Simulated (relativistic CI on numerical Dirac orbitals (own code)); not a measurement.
## Bh59+: sensitivity of the levels to the model

Base calculation: Dirac-Coulomb-Breit CI, orbitals from a KLI potential per configuration, a model potential for QED, unscaled Slater integrals.

CI space (outside the closed core [Ar] 3d10): 4s²4p⁶4d¹⁰4f², 4s²4p⁶4d⁹4f³, 4s²4p⁵4d¹⁰4f³, 4s²4p⁶4d¹⁰4f5s, 4s²4p⁶4d¹⁰4f5p, 4s²4p⁶4d¹⁰5s², 4s4p⁶4d¹⁰4f³, 4s²4p⁶4d⁹4f²5s, 4s²4p⁶4d¹⁰5s5p, 4s²4p⁶4d¹⁰4f5d, 4s²4p⁶4d⁹4f²5p, 4s²4p⁶4d¹⁰4f5f, 4s²4p⁶4d¹⁰4f5g, 4s²4p⁶4d¹⁰5p5d, 4s²4p⁵4d¹⁰4f²5s, 4s²4p⁶4d¹⁰4f6s, 4s²4p⁶4d¹⁰4f6p, 4s²4p⁶4d¹⁰4f6d, 4s²4p⁶4d¹⁰4f6f, 4s4p⁶4d¹⁰4f5s², 4s²4p⁶4d¹⁰4f7s, 4s4p⁶4d¹⁰4f²5s, 4s²4p⁶4d¹⁰4f7p, 4s²4p⁶4d¹⁰5s5d, 4s²4p⁶4d⁹5s²5d, 4s²4p⁶4d¹⁰5p², 4s²4p⁶4d⁹5s5p², 4p⁶4d¹⁰4f⁴, 4p⁶4d⁹4f⁵, 4p⁵4d¹⁰4f⁵, 4p⁶4d⁹4f⁴5s, 4s²4p⁶4d¹⁰5d², 4s²4p⁶4d⁹5s5d², 4p⁶4d¹⁰4f²5s², 4p⁶4d⁹4f³5s², 4p⁵4d¹⁰4f³5s², 4p⁶4d¹⁰4f5s²5p. Double excitations out of closed p, d and f shells are left out; levels of such configurations are missing from the list, as are those of other unlisted configurations, and high levels can miss mixing partners. These lack a partner that the ground configuration has and come out too high: 4s²4p⁶4d⁹4f²5p, 4s²4p⁵4d¹⁰4f²5s.

The lowest level and the first level of each name with at least 55 % of one term (blank where a level has no safe partner in the second run):

```
            Level  Base (cm⁻¹)  Shift (cm⁻¹)
4s²4p⁶4d¹⁰4f² ³H4            0             0
4s²4p⁶4d¹⁰4f² ³F2        49981         +2012
4s²4p⁶4d¹⁰4f² ³P0       181656         +3774
4s²4p⁶4d¹⁰4f² ³H5       280702           -49
4s²4p⁶4d¹⁰4f² ³F3       309516         +1138
4s²4p⁶4d¹⁰4f² ¹I6       368382         +1517
4s²4p⁶4d¹⁰4f² ³P1       409782         +4068
4s²4p⁶4d¹⁰4f² ³H6       592071          +518
4s²4p⁶4d¹⁰4f² ³F4       598880          +479
4s²4p⁶4d¹⁰4f² ¹S0       804468         +2744
4s²4p⁶4d⁹4f³ ⁵G°2      2981416
```

At this charge energies of transitions that change n are usually good to better than 1 %, and those within a shell (Δn = 0) to a few per cent.

(1) One thing was changed in a second run, which moved the levels as shown. Which?
A. QED terms removed
B. only the first configuration
C. one mean potential for all configurations
D. Breit term removed

Results:

(1) B. Only the first configuration. With fewer configurations the levels that remain lose their mixing partners.

LS names give the leading component of a level, which can be under half, so a name can repeat, a term be missing and a line seem to break the LS rules.

Run times: of two timed runs behind this, the shorter took 0.06 s of wall time and the longer 10 s, on one thread of Arm Neoverse V2. The hosts were shared with other jobs, which can slow a run.
